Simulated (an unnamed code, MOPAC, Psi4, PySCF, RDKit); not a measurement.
Dimer: hydrogen isocyanide (SMILES [C-]#[NH+]) (first 3 atoms) with hydrogen isocyanide (SMILES [C-]#[NH+]); geometry from B3LYP-D3(BJ)/def2-TZVP.
(charge 0, multiplicity 1):
```
atom    x (Å)   y (Å)    z (Å)
----  -------  ------  -------
C     -0.2166  0.3936  -1.1305
N     -0.1158  0.3302   0.0263
H     -0.0279  0.2747   1.0361
C      0.1490  0.1636   3.0787
N      0.2492  0.1013   4.2313
H      0.3356  0.0476   5.2247
```

```tsv
level	interaction energy (kcal/mol)	minus MP2/CBS(aug-cc-pVTZ, aug-cc-pVQZ) + ΔCCSD(T)/aug-cc-pVTZ	cost
UFF	20.49	28.00	-
PM3	-8.95	-1.44	-
PM6	-3.47	4.05	-
PM7	-2.94	4.58	-
HF/6-31G*	-5.07	2.45	-
HF/6-31G* (no counterpoise)	-6.34	1.18	-
HF/aug-cc-pVDZ	-4.83	2.69	-
SVWN5/def2-TZVPPD	-10.43	-2.91	×0.7
PBE/def2-TZVPPD	-7.66	-0.14	×1
PBE-D3(BJ)/def2-TZVPPD	-8.28	-0.77	×1
PBE-D4/def2-TZVPPD	-8.19	-0.68	×1
BLYP-D4/def2-TZVPPD	-7.46	0.06	×1
BP86/6-31G* (no counterpoise)	-9.11	-1.59	-
r2SCAN/def2-TZVPPD	-7.15	0.37	×2
r2SCAN-D3(BJ)/def2-TZVPPD	-7.39	0.12	×2
B97M-V/def2-TZVPPD	-7.17	0.35	×3
B3LYP/3-21G (no counterpoise)	-12.36	-4.84	-
B3LYP/6-31G*	-7.32	0.19	-
B3LYP/6-311+G** (no counterpoise)	-6.80	0.72	-
B3LYP-D4/def2-TZVPPD	-7.57	-0.05	×2
PBE0/def2-TZVPPD	-7.46	0.06	×2
PBE0-D3(BJ)/def2-TZVPPD	-8.03	-0.52	×2
PBE0-D4/def2-TZVPPD	-7.94	-0.42	×2
BHLYP/def2-TZVPPD	-6.87	0.65	×2
BHLYP-D3(BJ)/def2-TZVPPD	-7.63	-0.11	×2
BHLYP-D4/def2-TZVPPD	-7.48	0.04	×2
M06-2X/6-31G* (no counterpoise)	-8.87	-1.35	-
M06-2X/def2-TZVPPD	-6.77	0.74	-
CAM-B3LYP-D3(BJ)/def2-TZVPPD	-7.80	-0.28	×2
CAM-B3LYP-D4/def2-TZVPPD	-7.74	-0.22	×2
B2PLYP-D3(BJ)/def2-TZVPPD	-7.78	-0.26	×3
MP2/6-31G*	-7.43	0.09	-
MP2/aug-cc-pVDZ	-7.62	-0.10	-
MP2/aug-cc-pVTZ	-8.03	-0.52	-
MP2/CBS(aug-cc-pVTZ, aug-cc-pVQZ)	-8.22	-0.70	-
SCS-MP2/aug-cc-pVDZ	-6.94	0.58	-
SCS-MP2/aug-cc-pVQZ	-7.45	0.07	-
CCSD(T)/aug-cc-pVDZ	-6.78	0.73	×6
MP2/CBS(aug-cc-pVTZ, aug-cc-pVQZ) + ΔCCSD(T)/aug-cc-pVTZ	-7.52	0.00	×400*
SAPT0/jun-cc-pV(D+d)Z	-6.59	0.93	-
```

 The comparison column counts from a level with limits of its own.

The rows run from -12.36 (B3LYP/3-21G (no counterpoise)) to 20.49 kcal/mol (UFF). The dispersion term adds -0.62 in PBE-D3(BJ), -0.53 in PBE-D4, -0.24 in r2SCAN-D3(BJ). The 7 functionals in def2-TZVPPD without D3 or D4 span 3.66, from SVWN5 to M06-2X.

Monomers are frozen at their geometry in the pair; levels with a basis set take the counterpoise correction. Rows marked so take none. RDKit's UFF carries no charges.

Cores are frozen in the correlated methods. CBS: X⁻³ extrapolation of the correlation energy, Hartree–Fock from the larger set. Rows in 3-21G, 6-311+G**, 6-31G* carry no dispersion term and start afresh at each structure (6-31G* with six Cartesian d functions). MP2/6-31G* freezes PySCF's default core. The state reached by PM3, PM6, PM7 isn't checked; PM7 holds dispersion and hydrogen-bond terms.

Run with the unnamed code (Gaussian orbitals); MOPAC for PM3, PM6, PM7 (differences of heats of formation); Psi4 for SAPT; PySCF for 3-21G rows, 6-311+G** rows, 6-31G* rows, M06-2X, the dispersion terms; RDKit for the force fields.

Costs are rough ratios of core time to PBE/def2-TZVPPD (about 2.9 s over the structures, on one shared machine); a dash marks a level with no comparable run of its own. A star marks coupled-cluster runs past 200 virtual orbitals, where the program's memory plan changes under this machine's limit, so their costs aren't comparable with smaller runs.

The unnamed code is a first-principles code.
